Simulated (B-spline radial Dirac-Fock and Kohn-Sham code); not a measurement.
ΔSCF core binding energies without Breit or QED terms, calculated with a B-spline atomic structure program.

A sound run for curium as Cm⁺, [Rn] 5f7 7s2: The ground state converged in 12 iterations, with total energy -31324.32500 Ha, virial ratio 1.79877 and highest orbital energy -12.09 eV. ΔSCF binding energies: K (1s) 129102.9 eV, L3 (2p3/2) 19054.4 eV, M5 (3d5/2) 4036.1 eV.

A second run, with one unsound setting: The ground state had not converged after 5 iterations, with total energy -31324.31157 Ha, virial ratio 1.79864 and highest orbital energy -12.17 eV. ΔSCF binding energies: K (1s) 129102.8 eV, L3 (2p3/2) 19054.4 eV, M5 (3d5/2) 4036.1 eV (not all states converged, so these are not final).

```
iter   energy (Ha)        error
   1   -31303.22337675  4.36e+00
   2   -31316.54211709  6.32e-01
   3   -31323.50445452  2.08e-01
   4   -31324.19322813  8.26e-02
   5   -31324.31157134  2.36e-02
```

Question: Which fault fits the second run best?
A. too few iterations
B. too few quadrature points
C. overfilled shell
D. functional not served

Answer: A. The input had maxit = 5: maxit ends the run before self-consistency.
